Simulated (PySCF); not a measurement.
**Ionisation energy of Rn²⁺ by level of theory**

Rn²⁺ [Xe] 4f14 5d10 6s2 6p4 (3P) → Rn³⁺ [Xe] 4f14 5d10 6s2 6p3 (4S), as a difference of total energies. All numbers are calculated (PySCF 2.14, scalar relativity through the core potential, in aug-cc-pwCVDZ-PP with ECP60MDF). Correlated levels: valence: 5s2 5p6 5d10 frozen. The calculations carry no spin-orbit coupling.

```tsv
method	ionisation energy (eV)
UHF	27.440
MP2 (valence)	27.836
SCS-MP2 (valence)	27.857
CCSD (valence)	27.880
CCSD(T) (valence)	27.889
```

Problem. How much does correlation contribute at CCSD(T) (valence)?

Solution. 27.889 − (27.440) = 0.449 eV, measured against UHF.

Spin-orbit coupling is strong in these open shells (close to jj coupling). The scalar numbers leave it out and a first-order estimate fails, so it can dominate the gap to the real levels.

Errors of the correlated levels include the incompleteness of this basis and the frozen core.

For comparison: 29.4 ± 1 eV (semi-empirical (NIST evaluation); NIST Atomic Spectra Database, ionization energies).
